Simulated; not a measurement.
Input for Al(F)3(OH2) (AlF3H2O), SMILES O.[F][Al]([F])[F] (of its parts, which are bonded in the computed structure), neutral, multiplicity 1, PBE-D3(BJ)/def2-SVP.

Input:
```yaml
crystal:
  periodic: [false, false, false]
  atoms:
    - {symbol: Al, position_ang: [0.15537499, -0.21885160, 0.01538892]}
    - {symbol: F, position_ang: [1.13776703, 0.06851406, -1.27500974]}
    - {symbol: F, position_ang: [0.81060119, 0.03295000, 1.50422108]}
    - {symbol: F, position_ang: [-1.03844658, -1.33562071, -0.18359813]}
    - {symbol: O, position_ang: [-0.96016893, 1.30777788, -0.04863363]}
    - {symbol: H, position_ang: [-1.81070633, 1.31074119, -0.49739065]}
    - {symbol: H, position_ang: [-0.71711193, 2.17951666, 0.27588476]}
basis:
  gaussian:
    orbitals: def2-SVP
hamiltonian:
  xc: pbe
  dispersion: d3bj
relax: {f_tol: 0.002, max_steps: 200}
```

Output:

```
WARN dft: RAYON_NUM_THREADS=1 ignored (pool sized by the plan → 1); use --threads N
Functional definition: PBE
integrals: 0.03 GiB planned
896 factors; their error is unknown
mean field: 0.19 GiB planned
mean field evaluation 1: about -16801.3031 eV, gradient 7.6e1 eV
mean field evaluation 2: about -16780.3481 eV, gradient 1.4e2 eV
mean field evaluation 4: about -16810.1557 eV, gradient 5.3e0 eV
mean field evaluation 8: about -16810.1547 eV, gradient 2.6e-2 eV
mean field -16810.15474022 eV, -617.7617923709 hartree, gradient 1.6e-5 eV, S^2 0.000000; 0 other end points of the search recorded, 0 dependent functions left out
the calculation of the forces begins
reference -16810.15478088 eV, -617.7617938653 hartree; 25, 25 occupied and 59, 59 virtual orbitals, 896 factors
relax step   1: F+E_penalty+E_count = -16810.24819525 eV  Δ(F+E_penalty+E_count) = +0.000e0 eV  max|allowed force component| = 9.113e-1 eV/Å  Δτ_max = 0.0000 Å  (24 SCF iters, accepted)
these checks for a lower state are left out or cut short: starts, cluster_reference, orbital_swaps, neighbouring_geometries, increment
integrals: 0.03 GiB planned
896 factors; their error is unknown
mean field: 0.18 GiB planned
mean field evaluation 16: about -16810.2496 eV, gradient 2.5e0 eV
mean field -16810.21400715 eV, -617.7639703906 hartree, gradient 1.9e-5 eV, S^2 0.000000; 0 other end points of the search recorded, 0 dependent functions left out
the calculation of the forces begins
reference -16810.21404779 eV, -617.7639718840 hartree; 25, 25 occupied and 59, 59 virtual orbitals, 896 factors
relax step   2: F+E_penalty+E_count = -16810.30648402 eV  Δ(F+E_penalty+E_count) = -5.829e-2 eV  max|allowed force component| = 4.912e-1 eV/Å  Δτ_max = 0.0509 Å  (26 SCF iters, accepted)
these checks for a lower state are left out or cut short: starts, cluster_reference, orbital_swaps, neighbouring_geometries, increment
integrals: 0.03 GiB planned
896 factors; their error is unknown
mean field: 0.18 GiB planned
mean field -16810.23726732 eV, -617.7648251858 hartree, gradient 2.3e-5 eV, S^2 0.000000; 0 other end points of the search recorded, 0 dependent functions left out
the calculation of the forces begins
reference -16810.23730786 eV, -617.7648266758 hartree; 25, 25 occupied and 59, 59 virtual orbitals, 896 factors
relax step   3: F+E_penalty+E_count = -16810.32888828 eV  Δ(F+E_penalty+E_count) = -2.240e-2 eV  max|allowed force component| = 8.309e-2 eV/Å  Δτ_max = 0.0493 Å  (26 SCF iters, accepted)
these checks for a lower state are left out or cut short: starts, cluster_reference, orbital_swaps, neighbouring_geometries, increment
integrals: 0.03 GiB planned
896 factors; their error is unknown
mean field: 0.18 GiB planned
mean field evaluation 32: about -16810.2388 eV, gradient 4.8e-2 eV
mean field -16810.23876667 eV, -617.7648802861 hartree, gradient 2.4e-5 eV, S^2 0.000000; 0 other end points of the search recorded, 0 dependent functions left out
the calculation of the forces begins
reference -16810.23880721 eV, -617.7648817757 hartree; 25, 25 occupied and 59, 59 virtual orbitals, 896 factors
relax step   4: F+E_penalty+E_count = -16810.33027890 eV  Δ(F+E_penalty+E_count) = -1.391e-3 eV  max|allowed force component| = 3.689e-2 eV/Å  Δτ_max = 0.0154 Å  (25 SCF iters, accepted)
these checks for a lower state are left out or cut short: starts, cluster_reference, orbital_swaps, neighbouring_geometries, increment
integrals: 0.03 GiB planned
896 factors; their error is unknown
mean field: 0.18 GiB planned
mean field -16810.24228229 eV, -617.7650094828 hartree, gradient 8.7e-6 eV, S^2 0.000000; 0 other end points of the search recorded, 0 dependent functions left out
the calculation of the forces begins
reference -16810.24232279 eV, -617.7650109710 hartree; 25, 25 occupied and 59, 59 virtual orbitals, 896 factors
relax step   5: F+E_penalty+E_count = -16810.33353376 eV  Δ(F+E_penalty+E_count) = -3.255e-3 eV  max|allowed force component| = 3.021e-1 eV/Å  Δτ_max = 0.0649 Å  (26 SCF iters, accepted)
these checks for a lower state are left out or cut short: starts, cluster_reference, orbital_swaps, neighbouring_geometries, increment
integrals: 0.03 GiB planned
896 factors; their error is unknown
mean field: 0.19 GiB planned
mean field -16810.26248115 eV, -617.7657517772 hartree, gradient 9.0e-6 eV, S^2 0.000000; 0 other end points of the search recorded, 0 dependent functions left out
the calculation of the forces begins
reference -16810.26252157 eV, -617.7657532625 hartree; 25, 25 occupied and 59, 59 virtual orbitals, 896 factors
relax step   6: F+E_penalty+E_count = -16810.35443624 eV  Δ(F+E_penalty+E_count) = -2.090e-2 eV  max|allowed force component| = 7.086e-1 eV/Å  Δτ_max = 0.0919 Å  (26 SCF iters, accepted)
these checks for a lower state are left out or cut short: starts, cluster_reference, orbital_swaps, neighbouring_geometries, increment
integrals: 0.03 GiB planned
896 factors; their error is unknown
mean field: 0.19 GiB planned
mean field -16810.30794165 eV, -617.7674224197 hartree, gradient 1.9e-5 eV, S^2 0.000000; 0 other end points of the search recorded, 0 dependent functions left out
the calculation of the forces begins
reference -16810.30798187 eV, -617.7674238976 hartree; 25, 25 occupied and 59, 59 virtual orbitals, 896 factors
relax step   7: F+E_penalty+E_count = -16810.40083226 eV  Δ(F+E_penalty+E_count) = -4.640e-2 eV  max|allowed force component| = 2.713e-1 eV/Å  Δτ_max = 0.1774 Å  (30 SCF iters, accepted)
these checks for a lower state are left out or cut short: starts, cluster_reference, orbital_swaps, neighbouring_geometries, increment
integrals: 0.03 GiB planned
896 factors; their error is unknown
mean field: 0.19 GiB planned
mean field evaluation 64: about -16810.3179 eV, gradient 1.8e-5 eV
mean field -16810.31789158 eV, -617.7677880728 hartree, gradient 1.8e-5 eV, S^2 0.000000; 0 other end points of the search recorded, 0 dependent functions left out
the calculation of the forces begins
reference -16810.31793188 eV, -617.7677895539 hartree; 25, 25 occupied and 59, 59 virtual orbitals, 896 factors
relax step   8: F+E_penalty+E_count = -16810.41147746 eV  Δ(F+E_penalty+E_count) = -1.065e-2 eV  max|allowed force component| = 8.287e-2 eV/Å  Δτ_max = 0.1296 Å  (27 SCF iters, accepted)
these checks for a lower state are left out or cut short: starts, cluster_reference, orbital_swaps, neighbouring_geometries, increment
integrals: 0.03 GiB planned
896 factors; their error is unknown
mean field: 0.19 GiB planned
mean field -16810.31782635 eV, -617.7677856758 hartree, gradient 1.7e-5 eV, S^2 0.000000; 0 other end points of the search recorded, 0 dependent functions left out
the calculation of the forces begins
reference -16810.31786668 eV, -617.7677871578 hartree; 25, 25 occupied and 59, 59 virtual orbitals, 896 factors
relax step   9: F+E_penalty+E_count = -16810.41154584 eV  Δ(F+E_penalty+E_count) = -6.838e-5 eV  max|allowed force component| = 2.451e-1 eV/Å  Δτ_max = 0.0441 Å  (26 SCF iters, accepted)
these checks for a lower state are left out or cut short: starts, cluster_reference, orbital_swaps, neighbouring_geometries, increment
integrals: 0.03 GiB planned
896 factors; their error is unknown
mean field: 0.19 GiB planned
mean field -16810.31902975 eV, -617.7678298996 hartree, gradient 2.0e-5 eV, S^2 0.000000; 0 other end points of the search recorded, 0 dependent functions left out
the calculation of the forces begins
reference -16810.31907006 eV, -617.7678313812 hartree; 25, 25 occupied and 59, 59 virtual orbitals, 896 factors
relax step  10: F+E_penalty+E_count = -16810.41278878 eV  Δ(F+E_penalty+E_count) = -1.243e-3 eV  max|allowed force component| = 4.241e-2 eV/Å  Δτ_max = 0.0113 Å  (25 SCF iters, accepted)
these checks for a lower state are left out or cut short: starts, cluster_reference, orbital_swaps, neighbouring_geometries, increment
integrals: 0.03 GiB planned
896 factors; their error is unknown
mean field: 0.19 GiB planned
mean field -16810.31908876 eV, -617.7678320683 hartree, gradient 1.8e-5 eV, S^2 0.000000; 0 other end points of the search recorded, 0 dependent functions left out
the calculation of the forces begins
reference -16810.31912906 eV, -617.7678335496 hartree; 25, 25 occupied and 59, 59 virtual orbitals, 896 factors
relax step  11: F+E_penalty+E_count = -16810.41284730 eV  Δ(F+E_penalty+E_count) = -5.852e-5 eV  max|allowed force component| = 1.836e-2 eV/Å  Δτ_max = 0.0053 Å  (26 SCF iters, accepted)
these checks for a lower state are left out or cut short: starts, cluster_reference, orbital_swaps, neighbouring_geometries, increment
integrals: 0.03 GiB planned
896 factors; their error is unknown
mean field: 0.19 GiB planned
mean field -16810.31911301 eV, -617.7678329594 hartree, gradient 1.5e-5 eV, S^2 0.000000; 0 other end points of the search recorded, 0 dependent functions left out
the calculation of the forces begins
reference -16810.31915331 eV, -617.7678344406 hartree; 25, 25 occupied and 59, 59 virtual orbitals, 896 factors
relax step  12: F+E_penalty+E_count = -16810.41287090 eV  Δ(F+E_penalty+E_count) = -2.361e-5 eV  max|allowed force component| = 1.238e-3 eV/Å  Δτ_max = 0.0021 Å  (22 SCF iters, accepted)
integrals: 0.03 GiB planned
896 factors; their error is unknown
mean field: 0.19 GiB planned
mean field evaluation 96: about -16779.1256 eV, gradient 1.4e2 eV
mean field -16810.31911301 eV, -617.7678329594 hartree, gradient 1.5e-5 eV, S^2 0.000000; 1 other end points of the search recorded, 0 dependent functions left out
the calculation of the forces begins
reference -16810.31915331 eV, -617.7678344406 hartree; 25, 25 occupied and 59, 59 virtual orbitals, 896 factors
Total energy: -16810.41291121 eV, -617.7712799798 hartree
Atom 0 at     0.192383    -0.156075    -0.083176 Å, force    -0.001238     0.001056    -0.000222 eV/Å
Atom 1 at     1.317264    -0.176466    -1.317587 Å, force     0.000554    -0.000215    -0.000153 eV/Å
Atom 2 at     0.720769     0.246873     1.462934 Å, force     0.000222    -0.000136    -0.000053 eV/Å
Atom 3 at    -1.131311    -1.188452    -0.201016 Å, force     0.000154     0.000217     0.000117 eV/Å
Atom 4 at    -0.890956     1.481049    -0.288195 Å, force     0.000222    -0.001083     0.000872 eV/Å
Atom 5 at    -1.822075     1.177351    -0.345784 Å, force    -0.000564    -0.000489    -0.000891 eV/Å
Atom 6 at    -0.808765     1.960746     0.563688 Å, force     0.000650     0.000650     0.000331 eV/Å
Dipole moment:    -0.690999     0.725015     0.144264 e Å
```

The run converged.
